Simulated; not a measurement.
The structure below was handed to an optimiser as a first guess. [Ta(O)F2]+ (intended: SMILES [O]=[Ta+]([F])[F]), positions of Ta1 and O2 exchanged.

```xyz
4

Ta     1.4669    -0.6374    -0.3712
O      0.2751     0.5152     0.1965
F     -0.7784    -0.4912     1.4118
F     -0.9636     0.6134    -1.2371
```
Charge +1, spin multiplicity 1.

Q: Does this structure survive relaxation with B3LYP (VWN5)/def2-TZVP with def2 ECPs, restricted, and what comes out?

A: After 11 energy evaluations the energy has fallen by 316.9 kcal/mol and the intended bonds are there. Against the start: Newly counted as bonds: Ta1–F3 (2.87 → 1.83 Å), Ta1–F4 (2.87 → 1.83 Å). The end point (Cs): minimum.

Final geometry:
```xyz
4

Ta     0.3911    -0.2970    -0.1512
O      0.9408     1.1872     0.4304
F     -0.5709    -1.0159     1.2273
F     -0.7610     0.1257    -1.5065
```

Spin–orbit coupling is left out, which matters for heavy atoms. Bonds are judged by distance (1.2 times the sum of covalent radii, 1.32 for bridging hydrogen, 1.5 where pieces are held stiffly; atoms across a flat four-ring of two O, N, S or halogen bridges, and doubly bridged s-block atoms, are not joined).
